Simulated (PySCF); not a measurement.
Members of one series of related molecules.

All values: B3LYP/def2-SVPD (PySCF) at GFN2-xTB geometries, gas phase, one conformer each. Core orbitals are frozen in the response; Δα² is half the sum of the squared differences of the principal polarisabilities.

Task: Rank by mean static polarisability, highest first.
A. `C[SiH2]C#CC(F)(Cl)Cl`
B. `CC#C[Si](F)(Cl)Cl`
C. `CC#CC(Cl)(Cl)[SiH2]F`

Result: A (16.04 Å³), C (15.46 Å³), B (12.78 Å³).

Task: Rank by HOMO–LUMO gap, highest first.
A. `CC#CC(Cl)(Cl)[SiH2]F`
B. `C[SiH2]C#CC(F)(Cl)Cl`
C. `CC#C[Si](F)(Cl)Cl`
D. `CC#C[SiH2]C(F)(Cl)Cl`

Result: C (7.31 eV), D (6.94 eV), B (6.69 eV), A (6.48 eV).

All values together:

```tsv
SMILES	formula	μ (D)	HOMO (eV)	LUMO (eV)	α (Å³)	Δα (Å³)	electrons	α per electron (Å³)
CC#C[SiH2]C(F)(Cl)Cl	C4H5Cl2FSi	3.36	-7.85	-0.91	15.40	4.49	86	0.179
CC#CC(Cl)(Cl)[SiH2]F	C4H5Cl2FSi	2.34	-7.67	-1.19	15.46	5.84	86	0.180
CC#C[Si](F)(Cl)Cl	C3H3Cl2FSi	3.38	-8.13	-0.82	12.78	6.45	78	0.164
C[SiH2]C#CC(F)(Cl)Cl	C4H5Cl2FSi	2.98	-8.24	-1.54	16.04	7.76	86	0.187
```

Conformers: `[CH3:1][C:2]#[C:3][SiH2:4][C:5]([F:6])([Cl:7])[Cl:8]` with C3–Si4–C5–F6 180°; `[CH3:1][C:2]#[C:3][C:4]([Cl:5])([Cl:6])[SiH2:7][F:8]` with C3–C4–Si7–F8 -56°.

Run times: 4 timed runs behind this (TDDFT B3LYP/def2-SVPD; inputs of 10 to 13 atoms) took 38 to 93 s of wall time each, on one thread of Arm Neoverse N1 or Arm Neoverse V1. The hosts were shared, so the times are rough.
